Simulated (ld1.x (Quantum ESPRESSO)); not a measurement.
# Building the TM semilocal potential for plutonium (PBE, scalar-relativistic).

The input file (ld1.x (Quantum ESPRESSO) 7.5):

```
&input
   title='Pu', zed=94., rel=1, dft='PBE', iswitch=3,
   config='[Rn] 5f6 6d0 7s2 7p0',
   nld=4, rlderiv=3.40, eminld=-6.0, emaxld=5.0, deld=0.02
 /
 &inputp
   pseudotype=1, tm=.true., lloc=2,
   nlcc=.true., new_core_ps=.true., rcore=1.25,
   file_pseudopw='Pu.pp', file_wfcaegen='ae.wfc', file_wfcncgen='nc.wfc'
 /
4
6S  1  0   2.00   0.00  1.90  1.90  0.0
6P  2  1   6.00   0.00  2.80  2.80  0.0
5F  4  3   6.00   0.00  1.70  1.70  0.0
6D  3  2   0.00   0.00  3.15  3.15  0.0
 &test
   configts(1)='5f6 6s2 6p6 6d0 7s2 7p0'
 /
```

Command:

```bash
ld1.x < Pu.in > Pu.out
```

The program printed (shortened: banner, matrices, multipoles, cross overlaps and the repeated all-electron block are left out):

```
Program LD1 v.7.5
     --------------------------- All-electron run ----------------------------

     Pu
     scalar relativistic calculation

     atomic number is 94.00
     dft =PBE   lsd =0 sic =0 latt =0  beta=0.20 tr2=1.0E-14
     Exchange-correlation= PBE
                           (   1   4   3   4   0   0   0)
     mesh =1293 r(mesh) = 100.15362 a.u. xmin = -7.00 dx = 0.01250
     1 Ry =  13.60569312 eV, c = 137.03599908

     n l     nl                  e(Ry)          e(Ha)          e(eV)
     1 0     1S 1( 2.00)     -8996.9984     -4498.4992   -122410.3989
     2 0     2S 1( 2.00)     -1695.9964      -847.9982    -23075.2065
     2 1     2P 1( 6.00)     -1396.7793      -698.3897    -19004.1511
     3 0     3S 1( 2.00)      -431.0863      -215.5431     -5865.2277
     3 1     3P 1( 6.00)      -348.5246      -174.2623     -4741.9192
     4 0     4S 1( 2.00)      -111.1448       -55.5724     -1512.2015
     4 1     4P 1( 6.00)       -84.2205       -42.1102     -1145.8777
     3 2     3D 1(10.00)      -279.6137      -139.8068     -3804.3378
     5 0     5S 1( 2.00)       -24.7951       -12.3975      -337.3545
     5 1     5P 1( 6.00)       -16.3902        -8.1951      -222.9998
     4 2     4D 1(10.00)       -58.0510       -29.0255      -789.8245
     6 0     6S 1( 2.00)        -3.6025        -1.8012       -49.0144
     5 2     5D 1(10.00)        -7.7888        -3.8944      -105.9727
     4 3     4F 1(14.00)       -30.6103       -15.3051      -416.4737
     6 1     6P 1( 6.00)        -1.6450        -0.8225       -22.3807
     5 3     5F 1( 6.00)        -0.1449        -0.0725        -1.9720
     6 2     6D 1( 0.00)        -0.0967        -0.0484        -1.3159
     7 0     7S 1( 2.00)        -0.2831        -0.1416        -3.8518
     7 1     7P 1( 0.00)        -0.0707        -0.0354        -0.9623

     final scf error:  8.1E-15 reached in  44 iterations

     Etot =  -59142.105551 Ry,  -29571.052776 Ha, -804669.338780 eV

     Ekin =   70328.568808 Ry,   35164.284404 Ha,  956868.924982 eV
     Encl = -150437.547278 Ry,  -75218.773639 Ha,-2046807.102445 eV
     Eh   =   21948.611800 Ry,   10974.305900 Ha,  298626.076629 eV
     Exc  =    -981.738881 Ry,    -490.869441 Ha,  -13357.237946 eV

     normalization and overlap integrals

     s(1S/1S) =  1.000000  <r> =   0.0132  <r2> =    0.0002  r(max) =   0.0078
     s(2S/2S) =  1.000000  <r> =   0.0554  <r2> =    0.0037  r(max) =   0.0465
     s(2P/2P) =  1.000000  <r> =   0.0520  <r2> =    0.0033  r(max) =   0.0400
     s(3S/3S) =  1.000000  <r> =   0.1430  <r2> =    0.0235  r(max) =   0.1329
     s(3P/3P) =  1.000000  <r> =   0.1479  <r2> =    0.0254  r(max) =   0.1362
     s(4S/4S) =  1.000000  <r> =   0.3091  <r2> =    0.1078  r(max) =   0.2957
     s(4P/4P) =  1.000000  <r> =   0.3340  <r2> =    0.1266  r(max) =   0.3148
     s(3D/3D) =  1.000000  <r> =   0.1347  <r2> =    0.0212  r(max) =   0.1115
     s(5S/5S) =  1.000000  <r> =   0.6390  <r2> =    0.4562  r(max) =   0.6106
     s(5P/5P) =  1.000000  <r> =   0.7210  <r2> =    0.5832  r(max) =   0.6748
     s(4D/4D) =  1.000000  <r> =   0.3462  <r2> =    0.1378  r(max) =   0.3188
     s(6S/6S) =  1.000000  <r> =   1.4161  <r2> =    2.2420  r(max) =   1.2927
     s(5D/5D) =  1.000000  <r> =   0.8433  <r2> =    0.8077  r(max) =   0.7647
     s(4F/4F) =  1.000000  <r> =   0.3404  <r2> =    0.1354  r(max) =   0.2744
     s(6P/6P) =  1.000000  <r> =   1.7778  <r2> =    3.5692  r(max) =   1.5593
     s(5F/5F) =  1.000000  <r> =   1.4415  <r2> =    2.7274  r(max) =   0.9942
     s(6D/6D) =  1.000000  <r> =   3.6985  <r2> =   17.0646  r(max) =   2.4762
     s(7S/7S) =  1.000000  <r> =   4.1282  <r2> =   19.3627  r(max) =   3.4702
     s(7P/7P) =  1.000000  <r> =   6.4199  <r2> =   47.5870  r(max) =   5.1769

     ------------------------ End of All-electron run ------------------------

     --------------------- Generating NC pseudopotential ---------------------

      Generating local pot.: lloc=2, matching radius rcloc =   3.1500

      Computing core charge for nlcc:

       r > 1.26 : true rho core
      Core charge pseudized with two Bessel functions
      Integrated core pseudo-charge :  22.49

      Wfc   6S  rcut= 1.881  Using Troullier-Martins method

      Wfc   6P  rcut= 2.806  Using Troullier-Martins method

      Wfc   5F  rcut= 1.702  Using Troullier-Martins method

     ------------------- End of pseudopotential generation -------------------

     Computing logarithmic derivative in   3.40578

       Warning: n=3, l=1 expected 1 nodes, found 0
       Setting wfc to zero for this iteration
       (This warning will only be printed once per wavefunction)

     Computing logarithmic derivative in   3.40578
     Computing the partial wave expansion
     R is outside the sphere for l=    0 j= 0.00
     R is outside the sphere for l=    1 j= 0.00
       no projector for channel:   2
     R is outside the sphere for l=    3 j= 0.00

     ---------------------- Testing the pseudopotential ----------------------

     Pu
     scalar relativistic calculation

     atomic number is 94.00   valence charge is 16.00
     dft =PBE   lsd =0 sic =0 latt =0  beta=0.20 tr2=1.0E-14
     mesh =1293 r(mesh) = 100.15362 xmin = -7.00 dx = 0.01250

     n l     nl             e AE (Ry)        e PS (Ry)    De AE-PS (Ry)
     4 3     5F   1( 6.00)       -0.14494       -0.14493       -0.00001
     1 0     6S   1( 2.00)       -3.60249       -3.60250        0.00001
     2 1     6P   1( 6.00)       -1.64495       -1.64495        0.00000
     3 2     6D   1( 0.00)       -0.09671       -0.09671       -0.00000
     2 0     7S   1( 2.00)       -0.28310       -0.30572        0.02262  !
     3 1     7P   1( 0.00)       -0.07073       -0.07073        0.00000

     eps = 4.7E-15  iter = 19

     Etot =  -59142.105551 Ry,  -29571.052776 Ha, -804669.338780 eV
     Etotps =  -197.919992 Ry,     -98.959996 Ha,   -2692.838676 eV

     Ekin =      84.880970 Ry,      42.440485 Ha,    1154.864424 eV
     Encl =    -281.672102 Ry,    -140.836051 Ha,   -3832.344184 eV
     Ehrt =     129.879205 Ry,      64.939603 Ha,    1767.096612 eV
     Ecxc =     -75.573811 Ry,     -37.786906 Ha,   -1028.234086 eV
     (Ecc =     -52.592806 Ry,     -26.296403 Ha,    -715.561582 eV)
     Epseu=     -55.434254 Ry,     -27.717127 Ha,    -754.221443 eV

     ---------------------- End of pseudopotential test ----------------------
```

The potential misses its own reference levels by up to 0.3 eV. ld1.x takes every shell without a wave as core, so the model core holds the 7s electrons as well and exchange and correlation see them twice. This cancels in the reference configuration, but the file is broken for other ones, and its errors say nothing about a proper core correction.

Generation and configuration tests took about 3.6 s on one core of a shared server CPU.

Transferability test of the new file with ld1.x, input:

```
&input
   title='Pu', zed=94., rel=1, dft='PBE', iswitch=2,
   config='[Rn] 5f6 6d0 7s2 7p0'
 /
 &test
   file_pseudo='Pu.pp', nconf=8,
   configts(1)='5f6 6s2 6p6 6d0 7s2 7p0',
   configts(2)='5f6 6s2 6p6 6d0 7s1 7p0',
   configts(3)='5f6 6s2 6p6 6d0 7s0 7p0',
   configts(4)='5f5 6s2 6p6 6d0 7s0 7p0',
   configts(5)='5f6 6s2 6p6 6d0 7s1 7p1',
   configts(6)='5f4 6s2 6p6 6d0 7s0 7p0',
   configts(7)='5f6 6s1 6p6 6d0 7s2 7p0',
   configts(8)='5f6 6s2 6p6 6d0 7s0 7p2'
 /
```

```bash
ld1.x < Pu.test.in > Pu.test.out
```

Pseudopotential blocks of its output, shortened (energy terms left out; the distinct warnings before each block abridged to one line each):

```
     Warning: n=3, l=1 expected 1 nodes, found 0
     ---------------------- Testing the pseudopotential ----------------------

     n l     nl             e AE (Ry)        e PS (Ry)    De AE-PS (Ry)
     4 3     5F   1( 6.00)       -0.14494       -0.14493       -0.00001
     1 0     6S   1( 2.00)       -3.60249       -3.60250        0.00001
     2 1     6P   1( 6.00)       -1.64495       -1.64495       -0.00000
     3 2     6D   1( 0.00)       -0.09671       -0.09671       -0.00000
     2 0     7S   1( 2.00)       -0.28310       -0.30572        0.02262  !
     3 1     7P   1( 0.00)       -0.07073       -0.07073        0.00000

     eps = 9.6E-15  iter = 19

     Etot =  -59142.105551 Ry,  -29571.052776 Ha, -804669.338780 eV
     Etotps =  -197.919990 Ry,     -98.959995 Ha,   -2692.838648 eV

     ---------------------- End of pseudopotential test ----------------------

          Warning: n=2, l=0 expected 1 nodes, found 0
     ---------------------- Testing the pseudopotential ----------------------

     n l     nl             e AE (Ry)        e PS (Ry)    De AE-PS (Ry)
     4 3     5F   1( 6.00)       -0.59616       -0.96044        0.36428  !
     1 0     6S   1( 2.00)       -4.05861       -4.42706        0.36845  !
     2 1     6P   1( 6.00)       -2.10159       -2.46397        0.36238  !
     3 2     6D   1( 0.00)       -0.50007       -0.65009        0.15002  !
     2 0     7S   1( 1.00)       -0.65609       -0.02749       -0.62860  !
     3 1     7P   1( 0.00)       -0.37251       -0.37251        0.00000

     eps = 4.9E-15  iter = 47

     Etot =  -59141.640527 Ry,  -29570.820263 Ha, -804663.011794 eV
     Etotps =  -196.559562 Ry,     -98.279781 Ha,   -2674.329082 eV
     dEtot_ae =       0.465025 Ry
     dEtot_ps =       1.360428 Ry,   Delta E=      -0.895403 Ry

     ---------------------- End of pseudopotential test ----------------------

          ---------------------- Testing the pseudopotential ----------------------

     n l     nl             e AE (Ry)        e PS (Ry)    De AE-PS (Ry)
     4 3     5F   1( 6.00)       -1.11818       -1.17182        0.05364  !
     1 0     6S   1( 2.00)       -4.58732       -4.63891        0.05159  !
     2 1     6P   1( 6.00)       -2.62665       -2.67424        0.04759  !
     3 2     6D   1( 0.00)       -0.96608       -1.01481        0.04872  !
     2 0     7S   1( 0.00)       -1.07276       -0.52370       -0.54906  !
     3 1     7P   1( 0.00)       -0.71379       -0.71379        0.00000

     eps = 9.8E-15  iter = 17

     Etot =  -59140.779090 Ry,  -29570.389545 Ha, -804651.291352 eV
     Etotps =  -196.479802 Ry,     -98.239901 Ha,   -2673.243886 eV
     dEtot_ae =       1.326461 Ry
     dEtot_ps =       1.440188 Ry,   Delta E=      -0.113727 Ry

     ---------------------- End of pseudopotential test ----------------------

          ---------------------- Testing the pseudopotential ----------------------

     n l     nl             e AE (Ry)        e PS (Ry)    De AE-PS (Ry)
     4 3     5F   1( 5.00)       -2.08319       -2.12954        0.04635  !
     1 0     6S   1( 2.00)       -5.54010       -5.58785        0.04775  !
     2 1     6P   1( 6.00)       -3.50697       -3.55760        0.05063  !
     3 2     6D   1( 0.00)       -1.67300       -1.72138        0.04838  !
     2 0     7S   1( 0.00)       -1.66001       -1.78567        0.12566  !
     3 1     7P   1( 0.00)       -1.19864       -1.19864        0.00000

     eps = 4.6E-15  iter = 16

     Etot =  -59139.186885 Ry,  -29569.593443 Ha, -804629.628305 eV
     Etotps =  -194.839676 Ry,     -97.419838 Ha,   -2650.928837 eV
     dEtot_ae =       2.918666 Ry
     dEtot_ps =       3.080314 Ry,   Delta E=      -0.161648 Ry

     ---------------------- End of pseudopotential test ----------------------

          BEWARE! Errors in PS-KS equations
     Warning: n=1, l=0 expected 0 nodes, found 1
     Warning: n=2, l=1 expected 0 nodes, found 1
     Warning: n=3, l=2 expected 0 nodes, found 1
     ---------------------- Testing the pseudopotential ----------------------

     n l     nl             e AE (Ry)        e PS (Ry)    De AE-PS (Ry)
     4 3     5F   1( 6.00)       -0.25574       -0.00000       -0.25574  !
     1 0     6S   1( 2.00)       -3.71717       -0.08000       -3.63717  !
     2 1     6P   1( 6.00)       -1.75943       -0.00000       -1.75943  !
     3 2     6D   1( 0.00)       -0.17975       -0.17975        0.00000
     2 0     7S   1( 1.00)       -0.35228       -0.00004       -0.35224  !
     3 1     7P   1( 1.00)       -0.12280       -0.01437       -0.10843  !

     eps = 4.6E-15  iter = 86

     Etot =  -59141.884766 Ry,  -29570.942383 Ha, -804666.334846 eV
     Etotps =   -92.655927 Ry,     -46.327963 Ha,   -1260.648103 eV
     dEtot_ae =       0.220785 Ry
     dEtot_ps =     105.264064 Ry,   Delta E=    -105.043278 Ry

     ---------------------- End of pseudopotential test ----------------------

          ---------------------- Testing the pseudopotential ----------------------

     n l     nl             e AE (Ry)        e PS (Ry)    De AE-PS (Ry)
     4 3     5F   1( 4.00)       -3.16808       -3.19615        0.02807  !
     1 0     6S   1( 2.00)       -6.58951       -6.62731        0.03780  !
     2 1     6P   1( 6.00)       -4.47114       -4.52332        0.05218  !
     3 2     6D   1( 0.00)       -2.46684       -2.50931        0.04246  !
     2 0     7S   1( 0.00)       -2.31204       -2.47874        0.16669  !
     3 1     7P   1( 0.00)       -1.75428       -0.52628       -1.22799  !

     eps = 6.7E-15  iter = 13

     Etot =  -59136.566526 Ry,  -29568.283263 Ha, -804593.976497 eV
     Etotps =  -192.184691 Ry,     -96.092345 Ha,   -2614.805928 eV
     dEtot_ae =       5.539026 Ry
     dEtot_ps =       5.735299 Ry,   Delta E=      -0.196274 Ry

     ---------------------- End of pseudopotential test ----------------------

          ---------------------- Testing the pseudopotential ----------------------

     n l     nl             e AE (Ry)        e PS (Ry)    De AE-PS (Ry)
     4 3     5F   1( 6.00)       -0.92015       -0.91242       -0.00773  !
     1 0     6S   1( 1.00)       -4.38218       -4.37509       -0.00709  !
     2 1     6P   1( 6.00)       -2.37353       -2.37272       -0.00080
     3 2     6D   1( 0.00)       -0.65070       -0.65359        0.00289
     2 0     7S   1( 2.00)       -0.75471       -0.80162        0.04692  !
     3 1     7P   1( 0.00)       -0.42737       -0.42737        0.00000

     eps = 2.0E-15  iter = 18

     Etot =  -59138.130873 Ry,  -29569.065437 Ha, -804615.260529 eV
     Etotps =  -193.943066 Ry,     -96.971533 Ha,   -2638.729834 eV
     dEtot_ae =       3.974678 Ry
     dEtot_ps =       3.976925 Ry,   Delta E=      -0.002246 Ry

     ---------------------- End of pseudopotential test ----------------------

          BEWARE! Errors in PS-KS equations
     ---------------------- Testing the pseudopotential ----------------------

     n l     nl             e AE (Ry)        e PS (Ry)    De AE-PS (Ry)
     4 3     5F   1( 6.00)       -0.35536       -1.17182        0.81646  !
     1 0     6S   1( 2.00)       -3.82079       -4.63891        0.81812  !
     2 1     6P   1( 6.00)       -1.86180       -2.67424        0.81244  !
     3 2     6D   1( 0.00)       -0.25195       -0.23912       -0.01283  !
     2 0     7S   1( 0.00)       -0.40863       -0.12259       -0.28604  !
     3 1     7P   1( 2.00)       -0.16430       -0.16430        0.00000

     eps = 9.5E-15  iter = 23

     Etot =  -59141.648111 Ry,  -29570.824056 Ha, -804663.114992 eV
     Etotps =  -196.808404 Ry,     -98.404202 Ha,   -2677.714748 eV
     dEtot_ae =       0.457440 Ry
     dEtot_ps =       1.111586 Ry,   Delta E=      -0.654146 Ry

     ---------------------- End of pseudopotential test ----------------------
```
